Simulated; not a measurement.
Relaxation of C4H5Si (intended: SMILES C1=C[SiH]C=C1; every atom displaced at random, sigma 0.10 A). Method: PBE/def2-TZVP, unrestricted.

Input:
```yaml
crystal:
  periodic: [false, false, false]
  atoms:
    - { symbol: C, position_ang: [-0.3513, -1.283, -0.1722] }
    - { symbol: C, position_ang: [0.7695, -0.9451, -0.2566] }
    - { symbol: Si, position_ang: [1.1084, 1.0456, -0.1561] }
    - { symbol: C, position_ang: [-0.5279, 1.3057, 0.3039] }
    - { symbol: C, position_ang: [-1.0449, -0.0308, 0.2077] }
    - { symbol: H, position_ang: [-0.8453, -2.2147, -0.1692] }
    - { symbol: H, position_ang: [1.8139, -1.587, -0.4489] }
    - { symbol: H, position_ang: [2.3866, 1.6179, -0.1033] }
    - { symbol: H, position_ang: [-1.0262, 2.1014, 0.4736] }
    - { symbol: H, position_ang: [-2.2827, -0.0099, 0.3211] }
basis:
  gaussian: { orbitals: def2-TZVP }
hamiltonian:
  xc: pbe
magnetization:
  spin_polarized: true
  initial_magnetization: 1
relax:
  f_tol: 0.004
  max_steps: 150
  escape_saddle: false
```

Output:

```
[...]
integrals: 0.10 GiB planned
1192 factors; their error is unknown
mean field: 0.99 GiB planned
mean field evaluation 32: about -12096.3782 eV, gradient 2.0e-5 eV
mean field -12096.37819694 eV, -444.5336995177 hartree, gradient 2.0e-5 eV, S^2 0.759107; 0 other end points of the search recorded, 0 dependent functions left out
the calculation of the forces begins
reference -12096.37824168 eV, -444.5337011621 hartree; 22, 21 occupied and 169, 170 virtual orbitals, 1192 factors
relax step   2: F+E_penalty+E_count = -12096.37819694 eV  Δ(F+E_penalty+E_count) = -2.919e0 eV  max|allowed force component| = 4.515e0 eV/Å  Δτ_max = 0.1508 Å  (45 SCF iters, accepted)
these checks for a lower state are left out or cut short: starts, cluster_reference, orbital_swaps, neighbouring_geometries, increment
integrals: 0.10 GiB planned
1192 factors; their error is unknown
mean field: 0.99 GiB planned
mean field -12096.73238869 eV, -444.5467158248 hartree, gradient 7.7e-6 eV, S^2 0.755475; 0 other end points of the search recorded, 0 dependent functions left out
the calculation of the forces begins
reference -12096.73243195 eV, -444.5467174143 hartree; 22, 21 occupied and 169, 170 virtual orbitals, 1192 factors
relax step   3: F+E_penalty+E_count = -12096.73238869 eV  Δ(F+E_penalty+E_count) = -3.542e-1 eV  max|allowed force component| = 1.503e0 eV/Å  Δτ_max = 0.1675 Å  (46 SCF iters, accepted)
these checks for a lower state are left out or cut short: starts, cluster_reference, orbital_swaps, neighbouring_geometries, increment
integrals: 0.10 GiB planned
1192 factors; their error is unknown
mean field: 0.99 GiB planned
mean field -12096.78502010 eV, -444.5486499933 hartree, gradient 2.2e-5 eV, S^2 0.755942; 0 other end points of the search recorded, 0 dependent functions left out
the calculation of the forces begins
reference -12096.78506397 eV, -444.5486516056 hartree; 22, 21 occupied and 169, 170 virtual orbitals, 1192 factors
relax step   4: F+E_penalty+E_count = -12096.78502010 eV  Δ(F+E_penalty+E_count) = -5.263e-2 eV  max|allowed force component| = 6.456e-1 eV/Å  Δτ_max = 0.1982 Å  (44 SCF iters, accepted)
these checks for a lower state are left out or cut short: starts, cluster_reference, orbital_swaps, neighbouring_geometries, increment
integrals: 0.10 GiB planned
1192 factors; their error is unknown
mean field: 0.99 GiB planned
mean field -12096.89530102 eV, -444.5527027425 hartree, gradient 2.3e-5 eV, S^2 0.756107; 0 other end points of the search recorded, 0 dependent functions left out
the calculation of the forces begins
reference -12096.89534500 eV, -444.5527043584 hartree; 22, 21 occupied and 169, 170 virtual orbitals, 1192 factors
relax step   5: F+E_penalty+E_count = -12096.89530102 eV  Δ(F+E_penalty+E_count) = -1.103e-1 eV  max|allowed force component| = 6.140e-1 eV/Å  Δτ_max = 0.1943 Å  (41 SCF iters, accepted)
these checks for a lower state are left out or cut short: starts, cluster_reference, orbital_swaps, neighbouring_geometries, increment
integrals: 0.10 GiB planned
1192 factors; their error is unknown
mean field: 0.99 GiB planned
mean field evaluation 64: about -12096.9193 eV, gradient 5.3e-3 eV
mean field -12096.91930075 eV, -444.5535847160 hartree, gradient 5.9e-6 eV, S^2 0.755953; 0 other end points of the search recorded, 0 dependent functions left out
the calculation of the forces begins
reference -12096.91934455 eV, -444.5535863257 hartree; 22, 21 occupied and 169, 170 virtual orbitals, 1192 factors
relax step   6: F+E_penalty+E_count = -12096.91930075 eV  Δ(F+E_penalty+E_count) = -2.400e-2 eV  max|allowed force component| = 8.656e-2 eV/Å  Δτ_max = 0.0262 Å  (42 SCF iters, accepted)
these checks for a lower state are left out or cut short: starts, cluster_reference, orbital_swaps, neighbouring_geometries, increment
integrals: 0.10 GiB planned
1192 factors; their error is unknown
mean field: 0.99 GiB planned
mean field -12096.91989743 eV, -444.5536066439 hartree, gradient 2.2e-5 eV, S^2 0.755937; 0 other end points of the search recorded, 0 dependent functions left out
the calculation of the forces begins
reference -12096.91994120 eV, -444.5536082524 hartree; 22, 21 occupied and 169, 170 virtual orbitals, 1192 factors
relax step   7: F+E_penalty+E_count = -12096.91989743 eV  Δ(F+E_penalty+E_count) = -5.967e-4 eV  max|allowed force component| = 2.443e-2 eV/Å  Δτ_max = 0.0045 Å  (39 SCF iters, accepted)
these checks for a lower state are left out or cut short: starts, cluster_reference, orbital_swaps, neighbouring_geometries, increment
integrals: 0.10 GiB planned
1192 factors; their error is unknown
mean field: 0.99 GiB planned
mean field -12096.91997128 eV, -444.5536093577 hartree, gradient 2.2e-5 eV, S^2 0.755934; 0 other end points of the search recorded, 0 dependent functions left out
the calculation of the forces begins
reference -12096.92001503 eV, -444.5536109656 hartree; 22, 21 occupied and 169, 170 virtual orbitals, 1192 factors
relax step   8: F+E_penalty+E_count = -12096.91997128 eV  Δ(F+E_penalty+E_count) = -7.385e-5 eV  max|allowed force component| = 4.346e-3 eV/Å  Δτ_max = 0.0023 Å  (39 SCF iters, accepted)
these checks for a lower state are left out or cut short: starts, cluster_reference, orbital_swaps, neighbouring_geometries, increment
integrals: 0.10 GiB planned
1192 factors; their error is unknown
mean field: 0.99 GiB planned
mean field -12096.91998528 eV, -444.5536098722 hartree, gradient 2.2e-5 eV, S^2 0.755932; 0 other end points of the search recorded, 0 dependent functions left out
the calculation of the forces begins
reference -12096.92002902 eV, -444.5536114795 hartree; 22, 21 occupied and 169, 170 virtual orbitals, 1192 factors
relax step   9: F+E_penalty+E_count = -12096.91998528 eV  Δ(F+E_penalty+E_count) = -1.400e-5 eV  max|allowed force component| = 3.858e-3 eV/Å  Δτ_max = 0.0025 Å  (39 SCF iters, accepted)
these checks for a lower state are left out or cut short: starts, cluster_reference, orbital_swaps, neighbouring_geometries, increment
integrals: 0.10 GiB planned
1192 factors; their error is unknown
mean field: 0.99 GiB planned
mean field evaluation 96: about -12096.9200 eV, gradient 2.3e-5 eV
mean field -12096.92002442 eV, -444.5536113104 hartree, gradient 2.3e-5 eV, S^2 0.755922; 0 other end points of the search recorded, 0 dependent functions left out
the calculation of the forces begins
reference -12096.92006808 eV, -444.5536129149 hartree; 22, 21 occupied and 169, 170 virtual orbitals, 1192 factors
relax step  10: F+E_penalty+E_count = -12096.92002442 eV  Δ(F+E_penalty+E_count) = -3.914e-5 eV  max|allowed force component| = 7.157e-3 eV/Å  Δτ_max = 0.0140 Å  (38 SCF iters, accepted)
these checks for a lower state are left out or cut short: starts, cluster_reference, orbital_swaps, neighbouring_geometries, increment
integrals: 0.10 GiB planned
1192 factors; their error is unknown
mean field: 0.99 GiB planned
mean field -12096.92002519 eV, -444.5536113388 hartree, gradient 2.2e-5 eV, S^2 0.755925; 0 other end points of the search recorded, 0 dependent functions left out
the calculation of the forces begins
reference -12096.92006886 eV, -444.5536129435 hartree; 22, 21 occupied and 169, 170 virtual orbitals, 1192 factors
relax step  11: F+E_penalty+E_count = -12096.92002519 eV  Δ(F+E_penalty+E_count) = -7.725e-7 eV  max|allowed force component| = 2.219e-3 eV/Å  Δτ_max = 0.0009 Å  (39 SCF iters, accepted)
integrals: 0.10 GiB planned
1192 factors; their error is unknown
mean field: 0.99 GiB planned
mean field evaluation 128: about -12096.9200 eV, gradient 1.2e-3 eV
mean field -12096.92002519 eV, -444.5536113388 hartree, gradient 2.2e-5 eV, S^2 0.755925; 2 other end points of the search recorded, 0 dependent functions left out
the calculation of the forces begins
reference -12096.92006886 eV, -444.5536129435 hartree; 22, 21 occupied and 169, 170 virtual orbitals, 1192 factors
Total energy: -12096.92006886 eV, -444.5536129435 hartree
Atom 0 at    -0.350833    -1.145055    -0.094664 Å, force    -0.000064     0.000108     0.000631 eV/Å
Atom 1 at     0.988607    -0.926317    -0.313776 Å, force     0.000449     0.000312     0.001461 eV/Å
Atom 2 at     1.164497     0.880808    -0.192196 Å, force    -0.001581    -0.001199    -0.001123 eV/Å
Atom 3 at    -0.563317     1.247534     0.245437 Å, force    -0.000463     0.000231     0.002219 eV/Å
Atom 4 at    -1.183405     0.021186     0.205549 Å, force    -0.000251     0.001111    -0.002090 eV/Å
Atom 5 at    -0.804060    -2.138925    -0.142886 Å, force     0.000234     0.000471    -0.000098 eV/Å
Atom 6 at     1.697694    -1.713574    -0.556488 Å, force     0.000056    -0.000000    -0.000496 eV/Å
Atom 7 at     2.389068     1.699440     0.023495 Å, force    -0.000061     0.000173    -0.000104 eV/Å
Atom 8 at    -1.082921     2.181154     0.445308 Å, force     0.000934    -0.001061    -0.000336 eV/Å
Atom 9 at    -2.255230    -0.106151     0.380221 Å, force     0.000746    -0.000146    -0.000065 eV/Å
Dipole moment:     0.019549     0.015797    -0.007131 e Å
```

Vibrations at the relaxed geometry, end of the output:

```
Atom 2 at     1.164497     0.880808    -0.192196 Å, force    -0.001548    -0.001188    -0.001077 eV/Å
Atom 3 at    -0.563317     1.247534     0.245437 Å, force    -0.000470     0.000142     0.002214 eV/Å
Atom 4 at    -1.183405     0.021186     0.205549 Å, force    -0.000228     0.001238    -0.002088 eV/Å
Atom 5 at    -0.804060    -2.138925    -0.142886 Å, force     0.000256     0.000456    -0.000099 eV/Å
Atom 6 at     1.697694    -1.713574    -0.556488 Å, force     0.000039    -0.000031    -0.000496 eV/Å
Atom 7 at     2.389068     1.699440     0.023495 Å, force    -0.000081     0.000171    -0.000138 eV/Å
Atom 8 at    -1.082921     2.181154     0.445308 Å, force     0.000921    -0.001064    -0.000331 eV/Å
Atom 9 at    -2.255230    -0.106151     0.380221 Å, force     0.000743    -0.000146    -0.000065 eV/Å
Dipole moment:     0.019555     0.015803    -0.007133 e Å
Vibrations: 142.47 349.33 434.89 495.22 619.73 644.72 649.53 691.63 781.76 872.59 874.45 896.13 949.44 1062.85 1067.16 1233.76 1301.14 1407.85 1481.08 2200.10 3082.66 3098.06 3164.97 3165.73 cm⁻¹, zero-point energy 1.901129 eV
```

Outcome: the intended bonds are there; minimum. <S²> = 0.76. Bonds are judged by distance (1.2 times the sum of covalent radii, 1.32 for bridging hydrogen, 1.5 where pieces are held stiffly; atoms across a flat four-ring of two O, N, S or halogen bridges, and doubly bridged s-block atoms, are not joined).
